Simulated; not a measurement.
Consider the redistribution: `[SiH3][O][Al]([SH])[Cl]` + `C=C[SiH](F)S[SiH2]Cl` → `[F][Al]([SH])[O][SiH3]` + `C=C[SiH](Cl)S[SiH2]Cl`.

Gas-phase electronic energies from the program, PBE0-D4/def2-TZVP geometries. CBS: MP2 limit from def2 TZ/QZ plus the TZ coupled-cluster correction, frozen cores. DFT in def2-TZVPP. B3LYP here is the variant with VWN-RPA as its local correlation; programs differ in this. One conformer a species, not always the lowest.

```
             level  ΔE (kJ/mol)  difference from CCSD(T)/CBS
            PBE-D4         13.9                         -3.3
         r2SCAN-D4         20.5                          3.3
           PBE0-D4         17.0                         -0.2
          B3LYP-D4         17.7                          0.5
           ωB97X-V         20.0                          2.8
           ωB97M-V         19.1                          1.9
            B2PLYP         20.0                          2.8
               PBE         16.7                         -0.5
            r2SCAN         21.2                          4.0
              PBE0         19.5                          2.3
             B3LYP         22.3                          5.1
     HF/def2-TZVPP         33.4                         16.2
    MP2/def2-TZVPP         14.3                         -2.9
SCS-MP2/def2-TZVPP         17.5                          0.3
   CCSD/def2-TZVPP         21.0                          3.8
CCSD(T)/def2-TZVPP         19.0                          1.8
     HF/def2-QZVPP         32.7                         15.5
    MP2/def2-QZVPP         13.1                         -4.1
SCS-MP2/def2-QZVPP         16.4                         -0.8
      HF/CBS(def2)         32.6                         15.4
     MP2/CBS(def2)         12.5                         -4.7
    CCSD/CBS(def2)         19.1                          1.9
       CCSD(T)/CBS         17.2                            0
```

Largest T1 diagnostic among the species: 0.012.

The D4 term adds −4.7 kJ/mol with B3LYP and −2.5 kJ/mol with PBE0; it sums over pairs of atoms, weighted by their polarisabilities, and B3LYP, whose exchange is more repulsive, gets the larger term. In def2-TZVPP, CCSD(T) changes the Hartree–Fock value by −14.4 kJ/mol (the triples alone add −1.9 kJ/mol) and MP2 changes it by −19.0 kJ/mol.

CCSD(T)/CBS has its own doubt, a few kJ/mol and more with outer-core shells, so smaller differences from it don't rank the levels.

Wall-clock times of runs on species here (9 to 13 atoms): PBE-D4/def2-TZVPP single point (4 runs), 1.1 to 5.5 s each on 2 to 4 threads, plus one NVIDIA H100 GPU for 2 of the runs; B3LYP-D4/def2-TZVPP single point (4 runs), 1.9 to 7.5 s each on 2 to 4 threads, plus one NVIDIA H100 GPU for 2 of the runs; B97M-V/def2-TZVPP single point (2 runs), 3 to 9.5 s each on 4 threads; PBE0-D4/def2-TZVP vibrational analysis (2 runs), 50 s to 2.1 min each on 4 threads. They ran on various AMD EPYC and Arm Neoverse processors. The hosts and some GPUs were shared, and the program was a development build.
